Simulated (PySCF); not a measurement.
Al2(mu-Me)2(OH)4 (C2H10Al2O4), SMILES [CH3][Al]([OH])[OH].[CH3][Al]([OH])[OH] (of the two monomers; the molecule is their bridged dimer), neutral, multiplicity 1. Atoms are numbered in the order given.

```xyz
18

Al     1.2784    -0.0021     0.0061
Al    -1.2784     0.0021     0.0061
C     -0.0004     1.6725    -0.0679
H      0.8684     2.1154     0.4541
H     -0.8358     2.1246     0.4989
H     -0.0354     2.0664    -1.0939
O      2.0917     0.1775     1.5112
H      2.7944    -0.4051     1.8120
O      2.1365    -0.1563    -1.4741
H      2.9670     0.2978    -1.6408
C      0.0004    -1.6725    -0.0679
H     -0.8684    -2.1154     0.4541
H      0.8358    -2.1246     0.4989
H      0.0354    -2.0664    -1.0939
O     -2.0917    -0.1775     1.5112
H     -2.7944     0.4051     1.8120
O     -2.1365     0.1563    -1.4741
H     -2.9670    -0.2978    -1.6408
```
Charge 0, spin multiplicity 1.

Coordinates come from a B3LYP-D3(BJ)/def2-SVP optimisation. The isomer is the one that the SMILES or the coordinates give; other isomers of the formula were not compared. Other conformers were not sampled.

Method: B3LYP-D3(BJ)/def2-SVP (PySCF).

Frequencies are harmonic and unscaled.

Computed harmonic wavenumbers and intensities:
```tsv
mode	ν (cm⁻¹)	IR (km/mol)	moving atoms (share of kinetic energy)
1	57	0.1	O 63 %, C 19 %, H 18 %
2	114	0.7	O 89 %, H 10 %
3	150	0.2	H 76 %, O 16 %
4	157	3.4	H 89 %
5	174	33.7	H 38 %, O 33 %, C 27 %
6	177	0.4	O 76 %, H 18 %
7	178	0.9	O 48 %, Al 29 %, H 19 %
8	200	59.8	Al 43 %, O 31 %, H 25 %
9	214	128.3	H 81 %, O 13 %
10	215	30.5	H 65 %, C 15 %, Al 11 %, O 9 %
11	221	19.1	H 51 %, O 22 %, Al 15 %, C 12 %
12	233	25.4	O 44 %, H 19 %, C 18 %, Al 18 %
13	236	20.1	O 41 %, H 36 %, C 11 %, Al 11 %
14	289	2.3	H 87 %, O 12 %
15	291	283.6	H 82 %, O 15 %
16	359	0.9	C 60 %, H 22 %, Al 12 %
17	366	0.2	Al 47 %, O 26 %, H 15 %, C 12 %
18	392	40.3	C 38 %, H 37 %, Al 20 %
19	494	2.0	C 70 %, H 17 %
20	528	19.0	H 48 %, C 29 %, Al 17 %
21	557	356.8	H 89 %, O 8 %
22	576	75.7	H 63 %, O 33 %
23	587	6.4	H 67 %, O 32 %
24	612	344.2	H 49 %, Al 25 %, C 15 %, O 11 %
25	622	115.3	H 76 %, Al 10 %
26	654	99.6	H 73 %, C 22 %
27	679	52.9	H 76 %, C 23 %
28	734	24.4	H 66 %, C 24 %, O 10 %
29	767	202.0	O 55 %, Al 27 %, H 18 %
30	806	3.2	O 48 %, Al 38 %, H 13 %
31	894	0.6	Al 48 %, O 47 %
32	917	260.1	Al 50 %, O 39 %, H 9 %
33	1267	78.8	H 84 %, C 16 %
34	1269	0.0	H 86 %, C 14 %
35	1417	0.4	H 94 %
36	1422	3.9	H 94 %
37	1434	3.5	H 96 %
38	1438	6.9	H 97 %
39	3015	6.9	H 96 %
40	3016	0.0	H 96 %
41	3070	1.2	H 91 %, C 9 %
42	3071	3.7	H 91 %, C 9 %
43	3144	1.2	H 91 %, C 9 %
44	3145	0.2	H 91 %, C 9 %
45	3923	42.2	H 94 %
46	3923	66.5	H 94 %
47	3925	193.3	H 94 %
48	3925	0.1	H 94 %
```
